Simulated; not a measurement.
Reactions of H8N2OSi2, SMILES `N[SiH2]O[SiH2]N`.

Gas-phase electronic energies from the program, PBE0-D4/def2-TZVP geometries. CBS: MP2 limit from def2 TZ/QZ plus the TZ coupled-cluster correction, frozen cores. DFT in def2-TZVPP. def2 core potentials past Kr. For Ge, Sn outer-core shells are correlated without core-valence functions, which leaves a few kJ/mol of doubt a bond. Scalar relativity is left out up to krypton. One conformer a species, not always the lowest.

| reaction | CCSD(T)/CBS(def2) (kcal/mol) |
| --- | --- |
| `N[SiH2]O[SiH2]N` + `[SiH3]CBS` → `N[SiH2]CBS` + `N[SiH2]O[SiH3]` | 3.1 |
| `N[SiH2]O[SiH2]N` + `C[SiH2]B(O)Cl` → `N[SiH2]B(O)Cl` + `C[SiH2]O[SiH2]N` | 3.4 |
| `N[SiH2]O[SiH2]N` + `N[SiH2][SnH3]` → `N[SiH2][SiH2]N` + `N[SiH2][O][SnH3]` | 28.6 |
| `N[SiH2]O[SiH2]N` + `O[SiH](P)S` → `N[SiH2][SiH](O)S` + `N[SiH2]OP` | 40.6 |
| `N[SiH2]O[SiH2]N` + `[NH2][GeH2][NH][GeH2][NH2]` → `N[SiH2][NH][GeH2][NH2]` + `N[SiH2][O][GeH2][NH2]` | ? |

Q: Fill in the missing values. (An estimate is asked.)

A: the program gave: `N[SiH2]O[SiH2]N` + `[NH2][GeH2][NH][GeH2][NH2]` → `N[SiH2][NH][GeH2][NH2]` + `N[SiH2][O][GeH2][NH2]`: +4.6 kcal/mol.

Largest T1 diagnostic: 0.013, for `N[SiH2][O][SnH3]`.

Wall-clock times of runs on species here: PBE0-D4/def2-TZVP vibrational analysis (6 runs), 68 s to 3.5 min each. They ran on 2 to 4 threads of Arm Neoverse V1 or Intel Xeon 6975P-C (where recorded). Some shared hosts; development build.
